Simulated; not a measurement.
A set of 12 reactions (substitution), with CCSD(T)/CBS values in kJ/mol:

| reaction | ΔE |
| --- | --- |
| `CB[NH][AlH][CH3]` + `N=C(O)F` → `C/N=C(/O)F` + `CB[NH][AlH2]` | 76.6 |
| `CCCOC(=O)OC` + H–F → `CCCF` + `COC(=O)O` | 10.6 |
| `ClC[CH2][InH2]` + `O[SiH3]` → `[SiH3]OCCCl` + `[InH3]` | 84.9 |
| `C[SiH](F)CS` + `[CH3][Al]([F])[SH]` → `C[S][Al]([CH3])[F]` + `F[SiH2]CS` | 76.2 |
| `SCc1ccccc1` + H–F → `Fc1ccccc1` + CH₃SH | 50.3 |
| `F[SiH2]C[SiH](F)F` + CH₃OH → `COC[SiH2]F` + `F[SiH2]F` | 127.0 |
| `C#CO[SiH2]F` + `C[SiH2]SS` → `C#CSS[SiH2]C` + `O[SiH2]F` | -74.0 |
| `N[CH2][Zn][F]` + H₂S → `[F][Zn][CH2]S` + NH₃ | -41.4 |
| `C#CCCCCC` + `CN[Si](N)(F)F` → `CN[Si](F)(F)NC` + `C#CCCCC` | 40.6 |
| `BNC[TeH]` + H₂S → `BNCS` + H₂Te | 18.2 |
| `C[S][Hf]([OH])([F])[Cl]` + `[SiH3]O[SiH2]S` → `CS[SiH2]O[SiH3]` + `[OH][Hf]([F])([SH])[Cl]` | -10.6 |
| `C#CB(F)F` + `BS` → `BSC#C` + `FBF` | 117.6 |

Calculated with an electronic-structure code (gas phase, PBE0-D4/def2-TZVP geometries, no zero-point term in ΔE). CCSD(T)/CBS adds triple-zeta CCSD(T) − MP2 to the extrapolated MP2 energy (def2 sets, frozen cores). This one scheme is used for every species. DFT in def2-TZVPP. B3LYP here is the variant with VWN-RPA as its local correlation; programs differ in this. def2 core potentials past Kr. For Hf, In, Te outer-core shells are correlated without core-valence functions, which leaves a few kJ/mol of doubt a bond. Scalar relativity is left out up to krypton. Each species was taken in one conformer, which may not be the lowest. Close contacts that the SMILES don't draw, and that count in the energies: H···Al 1.95 Å in `CB[NH][AlH2]`; In···Cl 2.94 Å in `ClC[CH2][InH2]`.

Give the mean, mean absolute and largest difference (level minus CCSD(T)/CBS, kJ/mol) for: r2SCAN-D4, PBE0-D4, B3LYP-D4, B2PLYP, PBE, B3LYP, MP2/def2-TZVPP, SCS-MP2/def2-TZVPP, CCSD/def2-TZVPP, CCSD(T)/def2-TZVPP, HF/def2-QZVPP, MP2/def2-QZVPP, SCS-MP2/def2-QZVPP, MP2/CBS(def2). (Estimate.)

Computed: 
```
             level  mean  mean absolute  largest
         r2SCAN-D4  -5.6            6.7    -22.7
           PBE0-D4  -5.4            7.1    -18.3
          B3LYP-D4  -4.2            7.7    -19.6
            B2PLYP  -3.9            6.5    -18.3
               PBE  -8.6           10.2    -28.0
             B3LYP  -5.9           11.5    -33.5
    MP2/def2-TZVPP  -0.3            4.6    -20.7
SCS-MP2/def2-TZVPP  -2.0            2.7     -9.2
   CCSD/def2-TZVPP  -0.6            6.0    -15.2
CCSD(T)/def2-TZVPP  -1.3            3.1    -10.7
     HF/def2-QZVPP  -2.6           19.5     63.4
    MP2/def2-QZVPP   0.4            6.2    -22.1
SCS-MP2/def2-QZVPP  -1.2            2.0     -4.0
     MP2/CBS(def2)   1.1            7.4    -22.5
```

The largest T1 diagnostic in the set is 0.016, for `[F][Zn][CH2]S` (customary mark 0.02).

CCSD(T)/CBS is a level of theory with its own doubt, and the functionals carry their triple-zeta basis error, so these figures describe this set and don't rank the functionals.

Wall times of runs on species here (2 to 19 atoms): PBE0-D4/def2-TZVPP single point (46 runs), 0.15 to 11 s each on 2 to 4 threads, plus one NVIDIA H100 GPU for 7 of the runs; B3LYP-D4/def2-TZVPP single point (46 runs), 0.25 to 40 s each on 2 to 4 threads, plus one NVIDIA H100 GPU for 7 of the runs; CCSD(T)/def2-QZVPP single point (10 runs), 0.75 to 87 s each on 2 to 4 threads; MP2/def2-QZVPP single point (34 runs), 3.3 to 58 s each on 2 to 4 threads, plus one NVIDIA H100 GPU for 7 of the runs; CCSD(T)/def2-TZVPP single point (44 runs), 0.25 s to 7.9 min each on 2 to 4 threads, plus one NVIDIA H100 GPU for 7 of the runs; PBE0-D4/def2-TZVP vibrational analysis (34 runs), 1.2 s to 4.7 min each on 2 to 4 threads, plus one NVIDIA H100 GPU for 2 of the runs. They ran on various AMD EPYC, Arm Neoverse and Intel Xeon processors (where recorded). Some hosts and some GPUs were shared, so the times are rough. The program was a development build.
